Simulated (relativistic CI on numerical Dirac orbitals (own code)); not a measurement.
**What each ingredient does to the levels of Bk XC**

Base calculation: Dirac-Coulomb-Breit CI, separate exchange-only KLI orbitals for each configuration, a model potential for QED, unscaled Slater integrals.

Configurations in the expansion (outside the closed core 1s2): 2s2 2p4, 2s 2p5, 2p6, 2s2 2p3 3s, 2s2 2p3 3p, 2p5 3s, 2s2 2p3 3d, 2p5 3p, 2p5 3d, 2s 2p4 3s, 2s 2p4 3p, 2s 2p4 3d, 2s2 2p3 4s, 2s2 2p3 4p, 2s2 2p3 4d, 2s2 2p3 4f, 2s2 2p2 3s2, 2s2 2p2 3s 3p, 2s2 2p3 5s, 2s2 2p2 3s 3d, 2s2 2p3 5p, 2s2 2p2 3p2, 2s2 2p3 5d, 2s2 2p3 5f, 2s2 2p3 5g, 2s2 2p2 3p 3d, 2s 2p4 4s, 2s 2p3 3s2, 2s 2p4 4p, 2s2 2p2 3d2, 2s 2p4 4d, 2s 2p4 4f, 2s 2p3 3s 3p, 2s 2p3 3s 3d, 2s 2p3 3p2, 2s 2p3 3p 3d. Levels of other configurations are missing.

Variants: (1) one mean potential for all configurations. Shifts of the energy above 2s2 2p4 3P_2, in eV, for the lowest level and the first level of each name with at least 55 % of one term (blank where a level changes its place among those of its configuration and J or its character, or is not in the variant):

```csv
Level,Base,Δ(1)
2s2 2p4 3P_2,0.0,0.0
2s2 2p4 1S_0,93.3,0.0
2s2 2p4 3P_1,5147.3,+0.1
2s2 2p4 1D_2,5163.1,+0.2
2s 2p5 3P°_2,5787.6,+0.4
2s 2p5 1P°_1,5915.9,+0.4
2s2 2p4 3P_0,10374.2,+0.3
2s 2p5 3P°_0,10961.8,+0.4
2s 2p5 3P°_1,11005.7,+0.4
2p6 1S_0,11758.9,+1.0
2s2 2p3 3p 3P_0,16425.7,-2.2
2s2 2p3 3d 3P°_0,16535.0,-3.2
2s2 2p3 3s 3S°_1,19815.8,-1.7
2s2 2p3 3s 3D°_3,19818.6,-1.4
2s2 2p3 3s 1D°_2,19833.4,-1.6
2s2 2p3 3s 3P°_0,19908.7,-1.8
2s2 2p3 3s 3P°_1,19911.8,-1.8
2s2 2p3 3p 3D_1,20088.8,-1.7
2s 2p4 3s 5P_3,20353.5,-1.9
2s 2p4 3s 3P_2,20401.5,-1.8
2s 2p4 3s 3S_1,20520.1,-2.2
2s 2p4 3s 1S_0,20581.6,-2.0
```

At this charge energies of transitions that change n are usually good to better than 1 %, and those within a shell (Δn = 0) to a few per cent.

Ionisation energy from the two ground configurations alone: base 29323 eV. The NIST ASD value (theoretical) is 29300 eV.

LS names give the leading component of a level, which can be under half, so a name can repeat, a term be missing and a line seem to break the LS rules.

Run times: of two timed runs behind this, the shorter took 5.1 s of wall time and the longer 5.5 s, on one thread (processor not recorded).
